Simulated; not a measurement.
The numbers below are computed, except where a source is named.
Problem. These are the eigenvalues of the occupied orbitals of an atom or ion with whole-number occupations (eV). Code: a radial shooting solver on a logarithmic mesh with Libxc functionals. Model: scalar-relativistic Kohn-Sham, PBE, spin-unpolarised, spherical densities, point nucleus.

1s: -97428.17
2s: -18880.03
2p: -16273.34
3s: -5720.375
3p: -4979.324
3d: -4266.313
4s: -2344.688
4p: -2084.061
4d: -1806.441
4f: -1527.133

Which element is it, and in what charge state? The configuration may be excited.

Solution. Z = 85, astatine, charge +37: At37+ in [Kr] 4d10 4f2. The list shows which subshells hold electrons but not how many an open one holds; the 1s level, -3580.4 hartree, gives Z - s = 84.6 by -(Z - s)^2/2, which with screening and relativity narrows Z to a few neighbours, and the depths of the outer levels then fix element, charge and occupations together.

Timing: the run behind this took 0.12 s of wall time on one thread (processor not recorded).
